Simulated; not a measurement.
Fractional charge and spin in the 6s shell of neptunium: the spin-up occupation runs from 0 to 1 and the spin-down occupation from 0 to 1; the fullest corner is Np3+, [Xe] 4f14 5d10 5f(up 2, down 2) 6p6 6s(up 1, down 1). Method: scalar-relativistic Kohn-Sham, PBE, spin-polarised, spherical densities, finite nucleus; Fermi nuclear charge, rms radius of each element as measured or else 0.836 A^(1/3) + 0.57 fm; computed with a radial shooting solver on a logarithmic mesh with Libxc functionals. Energy (eV) minus the two flat planes that join the four corners (they meet along the diagonal where the two added fractions sum to one electron); zero is where a piecewise linear energy would lie.

\begin{tabular}{lrrrrr}
down \ up & 0 & 0.25 & 0.5 & 0.75 & 1 \\ \hline
0 & 0.000 & -1.306 & -1.736 & -1.298 & 0.000 \\
0.25 & -1.306 & -1.681 & -1.190 & 0.161 & -1.247 \\
0.5 & -1.736 & -1.190 & 0.214 & -1.141 & -1.656 \\
0.75 & -1.298 & 0.161 & -1.141 & -1.604 & -1.237 \\
1 & 0.000 & -1.247 & -1.656 & -1.237 & 0.000 \\
\end{tabular}

Corners above the fullest one (they belong to Np4+ and the next ion): (up 1, down 0) 79.358 eV, (up 0, down 1) 79.358 eV, (up 0, down 0) 173.15 eV. With half an added electron in each spin the energy lies 0.214 eV from the planes, and with half an added electron in spin up alone -1.736 eV. The planes are only a guide here: the flat-plane condition holds for ground states with one frontier orbital, while this shell lies below other occupied shells, so the corners above the fullest one are inner-hole states and not the ground states of those ions.

Run times: 15 timed runs behind this took 0.42 to 0.46 s of wall time each (median 0.44 s), on one thread (processor not recorded).
